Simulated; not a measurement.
C3H8ClFOSi, SMILES `CC(C)O[SiH](F)Cl`. The species carries charge 0 and has multiplicity 1. The structure was optimised at the PBE0-D4/def2-TZVP level. It is one conformer, not always the lowest.

```xyz
15

C     1.080   -0.503   -1.047
C    -0.082   -0.511   -0.078
C    -1.299   -1.218   -0.627
O    -0.467    0.835    0.224
Si    0.121    1.839    1.332
F     1.575    2.352    0.949
Cl    0.318    0.903    3.138
H     1.380   -1.526   -1.285
H     1.942    0.017   -0.625
H     0.795   -0.001   -1.975
H     0.225   -0.997    0.856
H    -2.117   -1.195    0.095
H    -1.064   -2.260   -0.851
H    -1.635   -0.732   -1.546
H    -0.773    2.996    1.441
```

(1) What is the dipole moment at B3LYP/def2-TZVPP? (An estimate is asked.)

(2) And with PBE, r2SCAN, ωB97M-V? (Best estimate.)

(3) Give the Mulliken charges with B3LYP, PBE, ωB97M-V in def2-TZVPP. (An estimate is asked.)

## Answers

(1) The calculation gave: 1.81 D, with components (-0.65, -1.34, -1.03) D in this frame, pointing from negative to positive charge.

(2) Computed: PBE 1.79 D, r2SCAN 1.85 D, ωB97M-V 1.82 D.

(3) Computed: 
```tsv
atom	B3LYP	PBE	ωB97M-V
C1	-0.24	-0.24	-0.28
C2	0.18	0.16	0.07
C3	-0.24	-0.24	-0.28
O4	-0.35	-0.27	-0.34
Si5	0.73	0.61	0.65
F6	-0.31	-0.26	-0.29
Cl7	-0.24	-0.22	-0.21
H8	0.08	0.08	0.10
H9	0.09	0.09	0.11
H10	0.08	0.08	0.11
H11	0.05	0.04	0.08
H12	0.09	0.09	0.11
H13	0.07	0.07	0.10
H14	0.08	0.08	0.11
H15	-0.07	-0.07	-0.02
```

B3LYP here is the variant with VWN-RPA as its local correlation; programs differ in this.

Wall-clock times of runs on this molecule (15 atoms): PBE0-D4/def2-TZVPP single point, 7.5 s; wB97M-V/def2-TZVPP single point, 14 s; PBE0-D4/def2-TZVP relaxation, 2.4 min. They ran on one NVIDIA H100 GPU, with 2 threads of AMD EPYC 7R13. The hosts and some GPUs were shared, and the program was a development build.
